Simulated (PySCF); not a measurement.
CH3Se, SMILES C[Se] (connectivity only; charge and spin as stated), charge -1, multiplicity 1. Atoms are numbered in the order given.

```xyz
5

C      0.0000     0.0000    -1.5338
Se     0.0000     0.0000     0.4401
H      0.8858     0.5114    -1.9202
H     -0.8858     0.5114    -1.9202
H      0.0000    -1.0228    -1.9202
```
Charge -1, spin multiplicity 1.

Coordinates come from a PBE0-D3(BJ)/def2-TZVPD optimisation. The multiplicity is an assumed one; other spin states were not compared. The isomer is the one that the SMILES or the coordinates give; other isomers of the formula were not compared.

Method: B3LYP/def2-TZVPD (PySCF).

Mulliken values depend strongly on the basis, most of all with diffuse functions as here. ESP charges are fitted to the potential on shells at 1.4 to 2.0 van der Waals radii. Atomic charges (e):

| atom | Mulliken | IAO | meta-Löwdin | ESP fit |
|---|---|---|---|---|
| C1 | -0.62 | -0.52 | -0.42 | -0.38 |
| Se2 | -0.85 | -0.83 | -0.83 | -0.95 |
| H3 | 0.16 | 0.11 | 0.08 | 0.11 |
| H4 | 0.16 | 0.11 | 0.08 | 0.11 |
| H5 | 0.16 | 0.11 | 0.08 | 0.11 |
